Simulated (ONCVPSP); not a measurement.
## Cutoff test, iodine (I), ONCV

ONCVPSP 4.0.1 input, shortened (lines: element, Z, core and valence counts, functional; n l f; lmax; l rc ep ncon nbas qcut; lloc lpopt rc5 dvloc0; l nproj debl; icmod fcfact rcfact), PBEsol, scalar-relativistic:

```
  I 53.00    8    3  -116133      upf
    1    0    2.00
    2    0    2.00
    2    1    6.00
    3    0    2.00
    3    1    6.00
    3    2   10.00
    4    0    2.00
    4    1    6.00
    4    2   10.00
    5    0    2.00
    5    1    5.00
    2
    0    1.50    0.00    4    9    4.00
    1    1.85    0.00    3    8    5.10
    2    0.80    0.00    4    7   14.00
    4    5    0.55    0.00
    0    2    3.10
    1    1    1.40
    2    2    3.90
    3    5.00    1.30
```

Q: For each optimised wave give the share of its norm inside rc, the residual kinetic energy above qcut (Ha) and the cutoffs (Ha) for errors of 10, 1, 0.1 and 0.01 mHa per electron.

A:

```tsv
wave	norm inside rc	residual KE	10 mHa	1 mHa	0.1 mHa	0.01 mHa
5s	0.245	2.0e-03	6.0	15.0	98.5	129.6
s projector 2	0.087	2.3e-02	20.0	121.8	141.4	183.7
5p	0.266	1.3e-05	5.5	8.9	11.2	14.3
4d	0.406	9.9e-05	50.2	69.3	97.9	264.8
d projector 2	0.038	6.2e-04	42.1	84.4	295.0	363.0
```

The occupied waves need 69 Ha and 99 Ha for 1 and 0.1 mHa. Note: ghosts flagged at negative energy: s at -688.8 eV, p at -530.0 eV, s at -2.19 eV; GHOST(+) flagged for p at 31.2 eV. A true bound ghost makes a file unfit for plane-wave use. 3 of 4 tests not solved or not reliable.

Run time: the ONCVPSP run behind this took 3.7 s on one thread (processor not recorded).
